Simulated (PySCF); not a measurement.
Compound: C3H11NSi2.
Cartesian coordinates in Å at the GFN2-xTB level; atoms count from 1:
```
atom  x, y, z in Å
N1    -0.5277    1.3682   -1.1866
Si2   -0.6252    0.7311    0.4177
Si3   -2.4959   -0.6148    0.4657
C4     0.9648   -0.2491    0.6943
C5     1.5191   -1.1147   -0.4006
C6     2.2564    0.1126    0.0202
H7    -1.3484    1.7832   -1.5958
H8     0.2867    1.8927   -1.4644
H9    -0.6121    1.7927    1.4555
H10   -3.5689   -0.1447   -0.4194
H11   -2.2421   -2.0069    0.0841
H12   -3.0883   -0.6607    1.8062
H13    1.0750   -0.6520    1.6957
H14    1.9328   -2.0792   -0.1433
H15    1.0203   -1.0987   -1.3581
H16    2.2692    0.9547   -0.6552
H17    3.1773   -0.0021    0.5741
```

NICS = −σ at a ghost point: NICS(0) at the centroid of the ring atoms, NICS(1) 1 Å to either side along the normal of their mean plane, zz for the tensor component along that normal. Level: GIAO PBE0/pcSseg-1 (PySCF, non-relativistic, gas phase) on the GFN2-xTB geometry, one conformer.

Ring bond lengths (Å), with Mayer bond orders in brackets: C4–C5 1.502 (0.95), C5–C6 1.492 (0.97), C6–C4 1.501 (0.97).

Question: Give the NICS values of each ring in ppm.

Answer: 
```json
{"ring": "C4–C5–C6", "type": "3-membered carbocycle; formal bonds all single", "NICS(0)": "-45.7", "NICS(1), two faces": "-8.0 / -9.6", "NICS(1)zz, two faces": "-23.8 / -26.2", "rms pucker (Å)": "0.00", "centre to ring atoms, mean (Å)": "0.87"}
```

Question: What do they say, and how far can they be read as aromaticity?

Answer: 
- C4–C5–C6: mean NICS(1)zz -25.0 ppm, shielded. C4, C5, C6 have four or more neighbours; no verdict on aromaticity is drawn. NICS(0) lies 37 ppm below the mean NICS(1).

Question: List the ring angles and the Hirshfeld charges of the ring atoms.

Answer: 
- C4–C5–C6: C4 59.6° (-0.137 e), C5 60.2° (-0.090 e), C6 60.2° (-0.087 e); sum 180.0° against 180° for a flat convex ring.

Question: How shielded are the nuclei of the rings and their hydrogens (means over atoms taken as equivalent)?

Answer: 
```json
{"atoms": "C4", "environment": "sp3 carbon bound to silicon", "σ isotropic (ppm)": "189.4"}
{"atoms": "C5", "environment": "three-membered-ring carbon", "σ isotropic (ppm)": "184.6"}
{"atoms": "C6", "environment": "three-membered-ring carbon", "σ isotropic (ppm)": "183.3"}
{"atoms": "H13", "environment": "methine hydrogen", "σ isotropic (ppm)": "31.99"}
{"atoms": "H14", "environment": "methylene hydrogen", "σ isotropic (ppm)": "31.11"}
{"atoms": "H15", "environment": "methylene hydrogen", "σ isotropic (ppm)": "31.10"}
{"atoms": "H16", "environment": "methylene hydrogen", "σ isotropic (ppm)": "31.53"}
{"atoms": "H17", "environment": "methylene hydrogen", "σ isotropic (ppm)": "30.97"}
```

The PBE0/pcSseg-1 NMR shielding run behind this (17 atoms in its input) took 54 s of wall time on one thread of Intel Xeon Platinum 8375C, with a peak memory of 0.78 GiB. The machine was shared with other jobs, which can slow a run.
